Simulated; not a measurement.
`C[SiH](O)Br` + NH₃ → `N[SiH](O)Br` + CH₄  (ligand exchange at the Si–C bond)

Isolated molecules relaxed with PBE0-D4/def2-TZVP; ΔE leaves out vibrations. CCSD(T)/CBS adds triple-zeta CCSD(T) − MP2 to the extrapolated MP2 energy (def2 sets, frozen cores). This one scheme is used for every species. Functionals use def2-TZVPP. B3LYP here is the variant with VWN-RPA as its local correlation; programs differ in this. HSE06 is defined as in plane-wave codes. For Br outer-core shells are correlated without core-valence functions, which leaves a few kJ/mol of doubt a bond. Scalar relativity is left out up to krypton. Each species was taken in one conformer, which may not be the lowest.

```
             level  ΔE (kJ/mol)  difference from CCSD(T)/CBS
           PBE0-D4        -62.5                          2.6
        r2SCAN0-D4        -67.3                         -2.2
           ωB97X-V        -65.7                         -0.6
            B2PLYP        -68.6                         -3.5
          PBE-QIDH        -65.7                         -0.6
              BLYP        -66.4                         -1.3
            r2SCAN        -66.7                         -1.6
             B3LYP        -68.3                         -3.2
           r2SCANh        -67.0                         -1.9
             HSE06        -62.7                          2.4
             BHLYP        -71.7                         -6.6
         CAM-B3LYP        -70.8                         -5.7
RPA@PBE/def2-TZVPP        -62.8                          2.3
CCSD(T)/def2-TZVPP        -65.2                         -0.1
    MP2/def2-QZVPP        -67.1                         -2.0
      HF/CBS(def2)        -74.7                         -9.6
       CCSD(T)/CBS        -65.1                            0
```

Largest T1 diagnostic among the species: 0.009.

In def2-TZVPP, CCSD(T) changes the Hartree–Fock value by +9.1 kJ/mol (the triples alone add +1.0 kJ/mol) and MP2 changes it by +7.3 kJ/mol. From BLYP to BHLYP (50 % exact exchange), in def2-TZVPP and without D4, ΔE moves by −5.2 kJ/mol. Leaving LDA and LC-ωPBE aside and taking each functional with its dispersion term where it has one, the values, not all of them listed here, spread over 10.8 kJ/mol, from BHLYP-D4 to PBE-D4. LDA lies −4.5 kJ/mol from PBE without D4.

CCSD(T)/CBS has its own doubt, a few kJ/mol and more with outer-core shells, so smaller differences from it don't rank the levels.

Wall-clock times of runs on species here (4 to 9 atoms): PBE0-D4/def2-TZVPP single point (4 runs), 0.25 to 1.4 s each on 2 to 4 threads; BHLYP-D4/def2-TZVPP single point (4 runs), 0.25 to 1.6 s each on 2 to 4 threads; r2SCAN0-D4/def2-TZVPP single point (4 runs), 0.5 to 2.3 s each on 2 to 4 threads; PBE0-D4/def2-TZVP relaxation (4 runs), 0.85 to 17 s each on 2 to 4 threads; MP2/def2-QZVPP single point (2 runs), 6 to 11 s each on 4 threads; PBE0-D4/def2-TZVP vibrational analysis (4 runs), 1.7 to 53 s each on 2 to 4 threads. They ran on various AMD EPYC and Intel Xeon processors (where recorded). Some hosts were shared, so the times are rough. The program was a development build.
